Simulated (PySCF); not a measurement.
A PySCF script (with the pyscf-properties extension) for the NMR shieldings of SMILES C=CCC[BH-]1[Cl+][GaH2-][Cl+]1, C₄H₁₀BCl₂Ga, on a GFN2-xTB geometry:

```python
import basis_set_exchange as bse
import numpy as np
from pyscf import gto, dft
from pyscf.prop import nmr

atoms = """
C     3.244592    1.272570    0.118107
C     1.935934    1.293954    0.283743
C     1.099431    0.099043    0.612904
C     0.056577   -0.167750   -0.485787
B    -0.894445   -1.427772   -0.181300
Cl   -2.013447   -1.007097    1.304788
Ga   -3.625467   -0.470613   -0.184672
Cl   -2.195242   -1.543916   -1.569244
H     3.806833    2.157964   -0.126388
H     3.812122    0.362767    0.227178
H     1.387574    2.220486    0.166494
H     0.581377    0.275170    1.560238
H     1.733676   -0.780426    0.732731
H    -0.545878    0.742624   -0.613865
H     0.594239   -0.318169   -1.425797
H    -0.401713   -2.482053   -0.012545
H    -3.655275    1.055745   -0.466777
H    -4.929646   -1.276210    0.048535
"""
names = dict.fromkeys(["C", "B", "Cl", "Ga", "H"], "pcSseg-1")
basis = {el: gto.basis.parse(bse.get_basis(n, elements=[el], fmt="nwchem")) for el, n in names.items()}
mol = gto.M(atom=atoms, basis=basis, charge=0, verbose=0)
mf = dft.RKS(mol, xc="PBE0")
mf.grids.level = 2
mf.grids.alignment = dft.numint.BLKSIZE   # the property module wants whole blocks of grid points
mf.conv_tol = 1e-9
mf.kernel()

calc = nmr.RKS(mf)   # GIAO
C = mf.mo_coeff
Co = C[:, mf.mo_occ > 0]
resp = mf.gen_response(singlet=True, hermi=2)
def vind(x):   # induced exchange potential for any number of trial vectors
    d = np.einsum("pi,xij,qj->xpq", C, 2 * x.reshape(-1, C.shape[1], Co.shape[1]), Co, optimize=True)
    return np.einsum("xpq,pi,qj->xij", resp(d - d.transpose(0, 2, 1)), C, Co, optimize=True).ravel()
mo1, _ = nmr.rhf.solve_mo1(calc, with_cphf=vind)
sigma = calc.kernel(mo1)
for i, s in enumerate(sigma):   # ppm
    w = np.linalg.eigvalsh((s + s.T) / 2)
    print("%2d %-2s iso %8.1f  s11 %8.1f  s22 %8.1f  s33 %8.1f" % (i, mol.atom_pure_symbol(i), w.mean(), *w))
```

Problem. Give the expected output.

Solution. 
```
 0 C  iso     67.2  s11    -43.7  s22     88.7  s33    156.7
 1 C  iso     36.0  s11    -88.8  s22     45.3  s33    151.5
 2 C  iso    150.8  s11    136.5  s22    147.6  s33    168.3
 3 C  iso    151.9  s11    135.5  s22    148.9  s33    171.3
 4 B  iso     93.3  s11     78.4  s22     98.5  s33    103.1
 5 Cl iso    918.1  s11    748.7  s22    953.3  s33   1052.4
 6 Ga iso   1417.7  s11   1234.6  s22   1326.5  s33   1691.9
 7 Cl iso    909.4  s11    728.5  s22    950.2  s33   1049.4
 8 H  iso     26.5  s11     23.4  s22     25.2  s33     30.8
 9 H  iso     26.3  s11     22.8  s22     25.4  s33     30.8
10 H  iso     25.5  s11     22.5  s22     24.4  s33     29.6
11 H  iso     29.5  s11     24.4  s22     31.5  s33     32.7
12 H  iso     29.8  s11     25.2  s22     29.4  s33     34.7
13 H  iso     30.3  s11     26.2  s22     31.4  s33     33.4
14 H  iso     30.6  s11     25.6  s22     31.3  s33     34.8
15 H  iso     27.6  s11     25.3  s22     26.9  s33     30.5
16 H  iso     26.1  s11     19.8  s22     21.6  s33     36.9
17 H  iso     26.3  s11     20.2  s22     20.6  s33     38.2
```

These numbers come from an equivalent density-fitted implementation of the same equations, which agrees with the script to about 0.01 ppm for H and up to a few tenths of a ppm for heavy atoms, so last digits may differ.

Relativistic effects, spin–orbit coupling among them, are left out; they matter for Ga and for the light atoms bonded to it.

Size and cost of the density-fitted run: 224 basis functions, 95 s wall time on 1 thread of an Arm Neoverse N1, shared host; peak memory 0.97 GiB.
